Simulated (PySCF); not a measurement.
This PySCF input asks for the NMR shieldings of `[Ge@H]([SiH](C)C)([CH3])[Cl]`, C3H11ClGeSi; the geometry comes from GFN2-xTB.

```python
import basis_set_exchange as bse
import numpy as np
from pyscf import gto, dft
from pyscf.prop import nmr

atoms = """
C    -1.436863    1.650290   -0.412154
Si   -0.826794    0.088084    0.483267
C    -2.100096   -1.313156    0.327153
Ge    1.252169   -0.556118   -0.503832
C     2.887550    0.282645    0.261208
Cl    1.613416   -2.659186   -0.361689
H    -2.412059    1.960343   -0.050071
H    -0.750557    2.478361   -0.260872
H    -1.517908    1.481802   -1.483022
H    -0.599221    0.401809    1.906034
H    -1.722206   -2.226915    0.777154
H    -2.316951   -1.528385   -0.716047
H    -3.036843   -1.062864    0.815693
H     1.351527   -0.312236   -2.025172
H     2.939483    0.105605    1.332759
H     3.782450   -0.133980   -0.194357
H     2.885905    1.355931    0.094039
"""
names = dict.fromkeys(["C", "Si", "Ge", "Cl", "H"], "pcSseg-1")
basis = {el: gto.basis.parse(bse.get_basis(n, elements=[el], fmt="nwchem")) for el, n in names.items()}
mol = gto.M(atom=atoms, basis=basis, charge=0, verbose=0)
mf = dft.RKS(mol, xc="PBE0")
mf.grids.level = 2
mf.grids.alignment = dft.numint.BLKSIZE   # the property module wants whole blocks of grid points
mf.conv_tol = 1e-9
mf.kernel()

calc = nmr.RKS(mf)   # GIAO
C = mf.mo_coeff
Co = C[:, mf.mo_occ > 0]
resp = mf.gen_response(singlet=True, hermi=2)
def vind(x):   # induced exchange potential for any number of trial vectors
    d = np.einsum("pi,xij,qj->xpq", C, 2 * x.reshape(-1, C.shape[1], Co.shape[1]), Co, optimize=True)
    return np.einsum("xpq,pi,qj->xij", resp(d - d.transpose(0, 2, 1)), C, Co, optimize=True).ravel()
mo1, _ = nmr.rhf.solve_mo1(calc, with_cphf=vind)
sigma = calc.kernel(mo1)
for i, s in enumerate(sigma):   # ppm
    w = np.linalg.eigvalsh((s + s.T) / 2)
    print("%2d %-2s iso %8.1f  s11 %8.1f  s22 %8.1f  s33 %8.1f" % (i, mol.atom_pure_symbol(i), w.mean(), *w))
```

Task: What does it print?

Result: 
```
 0 C  iso    191.5  s11    188.5  s22    191.6  s33    194.5
 1 Si iso    382.6  s11    350.6  s22    387.7  s33    409.4
 2 C  iso    191.9  s11    189.2  s22    192.4  s33    194.0
 3 Ge iso   1338.0  s11   1185.2  s22   1333.5  s33   1495.2
 4 C  iso    180.9  s11    164.9  s22    183.7  s33    194.1
 5 Cl iso   1030.2  s11    980.2  s22   1033.5  s33   1076.9
 6 H  iso     31.3  s11     26.2  s22     28.2  s33     39.5
 7 H  iso     31.6  s11     26.2  s22     29.7  s33     38.9
 8 H  iso     31.5  s11     27.0  s22     29.8  s33     37.8
 9 H  iso     27.3  s11     24.2  s22     25.5  s33     32.1
10 H  iso     31.1  s11     25.3  s22     30.2  s33     37.9
11 H  iso     31.5  s11     27.4  s22     29.2  s33     37.8
12 H  iso     31.3  s11     26.3  s22     28.0  s33     39.6
13 H  iso     26.1  s11     19.7  s22     21.9  s33     36.6
14 H  iso     30.9  s11     26.3  s22     28.4  s33     37.9
15 H  iso     30.7  s11     25.6  s22     28.2  s33     38.5
16 H  iso     31.4  s11     26.0  s22     28.5  s33     39.8
```

These numbers come from an equivalent density-fitted implementation of the same equations, which agrees with the script to about 0.01 ppm for H and up to a few tenths of a ppm for heavy atoms, so last digits may differ.

Relativistic effects, spin–orbit coupling among them, are left out; they matter for Ge and for the light atoms bonded to it.

Size and cost of the density-fitted run: 195 basis functions, 63 s wall time on 1 thread of an Arm Neoverse N1, shared host; peak memory 0.82 GiB.
